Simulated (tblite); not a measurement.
C5H10FPSi.
Cartesian coordinates in Å at the GFN2-xTB level; atoms count from 1:
```xyz
18
C5H10FPSi angstrom
C     -2.1442   -0.0016    0.6582
C     -1.3181    0.2690   -0.6025
C     -0.8500   -1.0410   -1.1607
C      0.4154   -1.3683   -0.9415
F      0.9343   -2.5501   -1.3438
Si     1.3794   -0.0194   -0.0369
P      3.1757    0.6468   -1.2001
C     -0.1026    1.1562   -0.2836
H     -2.5414    0.9270    1.0611
H     -2.9780   -0.6637    0.4358
H     -1.5189   -0.4728    1.4127
H     -1.9664    0.7659   -1.3326
H     -1.5580   -1.6840   -1.6617
H      1.6217   -0.3936    1.3688
H      3.7545    1.3243   -0.1393
H      3.9064   -0.5010   -0.9475
H     -0.3164    1.7979    0.5675
H      0.0979    1.8148   -1.1302
```

All values are computed: GFN2-xTB (tblite) harmonic vibrations without scaling, gas phase. This tight-binding method is rough: wavenumbers can miss measured ones by several per cent, in bad cases by 10 to 20. Modes of hydrogen on phosphorus and silicon can be 10 to 20 % off. One conformer, not necessarily the lowest.

Harmonic wavenumbers (cm⁻¹): 58.5, 74.7, 90.1, 123.9, 153.7, 227.0, 295.3, 331.4, 372.8, 398.3, 445.6, 494.9, 572.3, 607.9, 623.8, 647.4, 682.5, 705.8, 743.6, 787.7, 848.2, 886.3, 985.7, 1031.4, 1034.5, 1126.2, 1140.3, 1151.4, 1184.6, 1224.8, 1242.3, 1296.7, 1311.2, 1403.8, 1470.2, 1498.7, 1499.7, 1670.1, 2148.5, 2297.2, 2378.7, 2919.3, 2976.5, 3020.0, 3031.6, 3035.9, 3040.9, 3081.4.

A = 2082, B = 990.4, C = 746.3 MHz; mass 148.027 u (most abundant isotopes); point group C1, symmetry number 1.

Problem. Zero-point energy?

Solution. Half the sum of the wavenumbers: 29187 cm⁻¹ = 83.45 kcal/mol.

Problem. What is S at 298.15 K and 1 bar for an ideal gas of classical rigid rotors and harmonic oscillators?

Solution. Translation 40.91, rotation 29.73, vibration 29.77: S = 100.4 cal/(mol K).

Problem. And Cp and H(298.15 K) − H(0)?

Solution. Cp = 39.71 cal/(mol K), of which vibrations give 31.76 (their classical limit is 48 R = 95.4); H(298.15 K) − H(0) = 7.11 kcal/mol without the zero-point energy, 4.74 from vibrations.

Problem. Which modes carry the vibrational entropy at 298.15 K?

Solution. 58.5 cm⁻¹: 4.51; 74.7 cm⁻¹: 4.03; 90.1 cm⁻¹: 3.66; 123.9 cm⁻¹: 3.04; 153.7 cm⁻¹: 2.63; 227.0 cm⁻¹: 1.90 cal/(mol K); the other 42 give 10.01 together.

Problem. Blend soft modes into free rotors: weight 1/[1 + (100 cm⁻¹/ν̃)⁴] for the oscillator and the rest for a rotor with moment μB/(μ + B), μ = h/(8π²ν), B = 10⁻⁴⁴ kg m². What vibrational entropy results?

Solution. 27.55 cal/(mol K) in place of 29.77, which changes −T·S at 298.15 K by +0.66 kcal/mol.

Problem. How do the functions run with temperature in this model?

Solution. 
```
T (K)  S (cal/(mol K))  Cp (cal/(mol K))  H − H(0) (kcal/mol)  G − H(0) (kcal/mol)  ln q(vib)
  150             79.1              24.0                 2.39                -9.48       3.00
  250             93.9              34.7                 5.32               -18.14       5.68
  400            113.5              49.3                11.66               -33.72       9.70
  600            136.3              63.5                23.03               -58.75      14.93
  900            164.8              76.9                44.25              -104.07      22.22
```

q(vib) and H(0) count from the zero-point level.

Problem. What must be added to the electronic energy to get the Gibbs energy at 298.15 K and 1 bar?

Solution. ZPE + [H(298.15 K) − H(0)] − T·S = 83.45 + 7.11 − 29.94 = 60.62 kcal/mol.

Hindered rotation and anharmonicity are outside this model. Other conformers, if any are populated, would add a mixing term that is left out. The structure is chiral; the term R ln 2 for an equal mix with its mirror image is left out.

The run took 0.81 s wall on Arm Neoverse V1, one thread (shared host). This covers the Hessian and the dipole derivatives.
